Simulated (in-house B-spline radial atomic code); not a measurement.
Whole-atom quantities along the 114-electron series, configuration 1s2 2s2 2p6 3s2 3p6 3d10 4s2 4p6 4d10 4f14 5s2 5p6 5d10 5f14 6s2 6p6 6d10 7s2 7p1/2(2). Breit and QED terms are first order and not part of the total energy; the density at the nucleus is averaged over the nuclear charge. Computed with a radial B-spline atomic code at the basis-set limit: Dirac-Hartree-Fock, jj configuration that fills j = l - 1/2 first, finite nuclei.

For ions that NIST doesn't list, the configuration is carried over from the isoelectronic series.

```csv
ion,Z,E/Z² (Eh),Σ<r²> (bohr²),n(0)/Z³ (bohr⁻³),Lamb diamagnetic shielding (ppm),repulsion over attraction,Breit energy (eV),vacuum polarisation (eV)
Fl,114,-3.8255,83.114,23.29,21665.1,0.12172,2257.04,-904.02
Mc+,115,-3.8524,72.782,24.845,22123.9,0.12037,2339.89,-968.34
Lv2+,116,-3.8797,65.605,26.441,22595.5,0.11898,2425.69,-1037.12
Ts3+,117,-3.9076,60.036,28.219,23083.2,0.11754,2514.78,-1111.77
Og4+,118,-3.9359,55.483,30.139,23587.4,0.11606,2607.27,-1192.41
```

Problem. With what power of Z does the column «Σ<r²> (bohr²)» change over this range?

Solution. A fit of the logarithm of its size against log Z from Z = 114 to 118 has slope -11.61. Unscreened non-relativistic hydrogenic orbitals would give -2.

Time and hardware: 5 timed runs behind this needed 1.5 to 2.6 s of wall time each (median 1.6 s), on one thread (processor not recorded).
